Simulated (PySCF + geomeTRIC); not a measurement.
Level of theory: ωB97X-D3(BJ)/def2-TZVP run with PySCF + geomeTRIC. fastk is a local helper that only speeds up exchange builds. No frequencies were computed at this level.

```python
import json, numpy as np
from pyscf import gto, dft
from fastk import lowrank_exchange
atoms = """
C     -0.756091     0.639793    -0.199005
C     -0.759352    -0.645608     0.166303
Si     0.979919     0.003540     0.021208
H     -1.496898     1.385354    -0.427729
H     -1.503907    -1.396579     0.362891
H      1.741495     0.341159     1.214605
H      1.794835    -0.327658    -1.138274
"""
def scf(charge, spin, dm0=None):
    mol = gto.M(atom=atoms, basis='def2-tzvp', ecp={}, charge=charge, spin=spin, verbose=3, max_memory=5040)
    mf = dft.KS(mol, xc='wb97x-d3bj').density_fit(auxbasis="def2-universal-jkfit")
    mf.grids.level = 3
    mf.conv_tol = 1e-8
    mf.max_cycle = 60
    mf.kernel(dm0)
    if not mf.converged:
        mf = mf.newton().run(mf.mo_coeff, mf.mo_occ).undo_soscf()
    return mf
mf = scf(0, 0)
from pyscf.geomopt.geometric_solver import kernel as optimize
path = []
done, mol = optimize(mf, maxsteps=80, assert_convergence=False, callback=lambda env: path.append((env["energy"], bool(env["g_scanner"].converged))))
res = dict(converged=bool(done and path[-1][1]), energy=path[-1][0], path=[e for e, c in path], xyz=mol.atom_coords(unit="Angstrom").tolist(), nao=mol.nao)
json.dump(res, open("result.json", "w"))
```

Output:

```
converged SCF energy = -368.126637791063
Geometry optimization cycle 1
converged SCF energy = -368.126637791145
cycle 1: E = -368.126637791  dE = -368.127  norm(grad) = 0.0623104
Geometry optimization cycle 2
converged SCF energy = -368.129220945901
cycle 2: E = -368.129220946  dE = -0.00258315  norm(grad) = 0.0134265
Geometry optimization cycle 3
converged SCF energy = -368.129424944413
cycle 3: E = -368.129424944  dE = -0.000203999  norm(grad) = 0.00444849
Geometry optimization cycle 4
converged SCF energy = -368.129467264073
cycle 4: E = -368.129467264  dE = -4.23197e-05  norm(grad) = 0.00205898
Geometry optimization cycle 5
converged SCF energy = -368.12948043548
cycle 5: E = -368.129480435  dE = -1.31714e-05  norm(grad) = 0.000184856
Geometry optimization cycle 6
converged SCF energy = -368.129480540382
cycle 6: E = -368.12948054  dE = -1.04902e-07  norm(grad) = 7.80838e-05
<class 'geometric.internal.Distance'> : 7
<class 'geometric.internal.Angle'> : 8
<class 'geometric.internal.OutOfPlane'> : 4
<class 'geometric.internal.Dihedral'> : 13
<class 'geometric.internal.TranslationX'> : 1
<class 'geometric.internal.TranslationY'> : 1
<class 'geometric.internal.TranslationZ'> : 1
<class 'geometric.internal.RotationA'> : 1
<class 'geometric.internal.RotationB'> : 1
<class 'geometric.internal.RotationC'> : 1
Step    0 : Gradient = 2.355e-02/4.764e-02 (rms/max) Energy = -368.1266377911
Step    1 : Displace = 1.746e-02/3.390e-02 (rms/max) Trust = 1.000e-01 (=) Grad = 5.075e-03/1.095e-02 (rms/max) E (change) = -368.1292209459 (-2.583e-03) Quality = 1.203
Step    2 : Displace = 7.066e-03/1.167e-02 (rms/max) Trust = 1.414e-01 (+) Grad = 1.681e-03/2.816e-03 (rms/max) E (change) = -368.1294249444 (-2.040e-04) Quality = 1.119
Step    3 : Displace = 5.656e-03/9.627e-03 (rms/max) Trust = 2.000e-01 (+) Grad = 7.782e-04/1.152e-03 (rms/max) E (change) = -368.1294672641 (-4.232e-05) Quality = 1.444
Step    4 : Displace = 5.233e-03/8.486e-03 (rms/max) Trust = 2.828e-01 (+) Grad = 6.987e-05/1.473e-04 (rms/max) E (change) = -368.1294804355 (-1.317e-05) Quality = 1.034
Step    5 : Displace = 2.579e-04/4.276e-04 (rms/max) Trust = 3.000e-01 (+) Grad = 2.951e-05/4.280e-05 (rms/max) E (change) = -368.1294805404 (-1.049e-07) Quality = 1.323
Converged! =D
```

Cost: around 70 core-seconds (rough).
